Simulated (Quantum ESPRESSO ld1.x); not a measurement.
Values are calculated unless marked as measured or tabulated.
Orbital energies (hartree) of neutral neptunium, [Rn] 5f4 6d1 7s2: non-relativistic, with first-order perturbation theory as ld1.x prints it (mass-velocity, Darwin and spin-orbit terms), and from the self-consistent Dirac equation with open shells shared by 2j + 1. Spin-unpolarised spherical Kohn-Sham, BLYP, point nucleus, ld1.x of Quantum ESPRESSO 7.5.

\begin{tabular}{lrrr}
orbital & non-rel. & first order & Dirac \\ \hline
1s1/2 & -3775.83 & -4266.86 & -4371.28 \\
2s1/2 & -656.220 & -790.986 & -819.724 \\
2p1/2 & -635.139 & -766.789 & -790.488 \\
2p3/2 & -635.139 & -660.904 & -641.905 \\
3s1/2 & -165.889 & -202.333 & -207.661 \\
3p1/2 & -155.553 & -190.418 & -194.419 \\
3p3/2 & -155.553 & -166.451 & -160.084 \\
3d3/2 & -136.233 & -146.076 & -139.296 \\
3d5/2 & -136.233 & -139.388 & -132.376 \\
4s1/2 & -42.0327 & -52.3292 & -53.2693 \\
4p1/2 & -37.2463 & -46.7374 & -47.2944 \\
4p3/2 & -37.2463 & -40.5370 & -38.2929 \\
4d3/2 & -28.3165 & -31.0352 & -28.8319 \\
4d5/2 & -28.3165 & -29.4563 & -27.1834 \\
4f5/2 & -15.9346 & -16.7048 & -14.7426 \\
4f7/2 & -15.9346 & -16.2437 & -14.3090 \\
5s1/2 & -9.1757 & -11.8640 & -11.9150 \\
5p1/2 & -7.3131 & -9.6288 & -9.5788 \\
5p3/2 & -7.3131 & -8.1406 & -7.4168 \\
5d3/2 & -4.0551 & -4.6202 & -4.0079 \\
5d5/2 & -4.0551 & -4.3063 & -3.6866 \\
5f5/2 & -0.3987 & -0.4808 & -0.1635 \\
5f7/2 & -0.3987 & -0.4359 & -0.1281 \\
6s1/2 & -1.3469 & -1.8588 & -1.8186 \\
6p1/2 & -0.8291 & -1.1968 & -1.1400 \\
6p3/2 & -0.8291 & -0.9615 & -0.7872 \\
6d3/2 & -0.1312 & -0.1722 & -0.0894 \\
6d5/2 & -0.1312 & -0.1496 & -0.0707 \\
7s1/2 & -0.1216 & -0.1728 & -0.1536 \\
\end{tabular}

First order keeps the non-relativistic potential frozen, so it lacks the indirect effect: the contracted s and p shells screen the nucleus better and push d and f levels up in the self-consistent Dirac solution.

Of two timed runs behind this, the shorter took 0.65 s of wall time and the longer 0.87 s, on one thread (processor not recorded).
